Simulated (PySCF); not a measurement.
GaAs3H6

GaAs3H6 is a small molecule, neutral, singlet. The structure, one conformer, was relaxed in the gas phase by PBE0-D3(BJ)/def2-SVP. No frequency run checks that it is a minimum.

SMILES: [AsH2][Ga]([AsH2])[AsH2]

Coordinates in Å:
```
As1    -1.351    0.203    2.033
Ga2    -0.045   -0.140    0.014
As3    -1.054    0.258   -2.160
As4     2.194   -1.069    0.166
H5     -1.965    1.487    1.483
H6     -0.211    0.943    2.724
H7     -0.478   -1.036   -2.724
H8     -2.358   -0.409   -1.733
H9      2.621   -0.037    1.203
H10     2.690   -0.226   -1.004
```

Shieldings: GIAO PBE0/pcSseg-1. Shifts are against computed references at the same level: H TMS (σ 31.27 ppm).

Give the isotropic shieldings and shifts of the distinct atoms.


| atoms | bonded to | σ (ppm) | δ (ppm) |
| --- | --- | --- | --- |
| As1 As4 | 1 Ga + 2 H | 1830.6 | - |
| Ga2 | 3 As | 832.8 | - |
| As3 | 1 Ga + 2 H | 1847.8 | - |
| H5 | 1 As | 28.73 | 2.53 |
| H6 H9 | 1 As | 28.81 | 2.45 |
| H7 | 1 As | 28.82 | 2.45 |
| H8 | 1 As | 28.81 | 2.45 |
| H10 | 1 As | 28.72 | 2.55 |

Values are those of this one static structure; atoms that internal rotation interchanges would show their mean in an NMR spectrum.

By CAM-B3LYP/def2-SVPD (TDDFT singlets, Tamm-Dancoff triplets, ionisation by delta-SCF), where does absorption start, and what does vertical ionisation take?

The lowest singlet lies at 4.22 eV (f 0.012), the strongest of the first 6 at 5.48 eV (f 0.252), the lowest triplet at 3.73 eV; vertical ionisation takes 8.67 eV.

Shieldings and excitations lack spin-orbit coupling, which matters at and next to atoms heavier than Zn.

Wall-clock times with 10 atoms in the input: PBE0/pcSseg-1 NMR shielding, 50 s; TDDFT CAM-B3LYP/def2-SVPD, 4.4 min. They ran on one thread of Arm Neoverse V1. The times give a sense of scale, and aren't a controlled comparison. The hosts were shared, so the times are rough.
